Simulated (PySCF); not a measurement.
B(H)(Cl)2(MeCN) (C₂H₄BCl₂N), SMILES CC#N.ClBCl (of its parts, which are bonded in the computed structure), neutral, multiplicity 1.

Coordinates come from a B3LYP-D3(BJ)/def2-SVP optimisation. The structure was generated by enumeration; whether it is a known compound was not checked.

Computed with PBE/def2-TZVP run with PySCF.

Gas-phase values at a fixed geometry.

| Property | Value |
|---|---|
| total energy | -1078.19201 hartree |
| point group | Cs |
| highest occupied level | -6.22 eV |
| lowest empty level | -2.33 eV |
| orbital gap | 3.89 eV |
| dipole moment | 8.92 D |
| quadrupole, principal values (traceless, Buckingham form, about the centre of nuclear charge) | -13.13, -6.98, 20.10 D·Å |
| mean static polarisability | 75.3 bohr³ (11.16 Å³) |
| polarisability, principal values | 55.5, 70.6, 99.9 bohr³ |
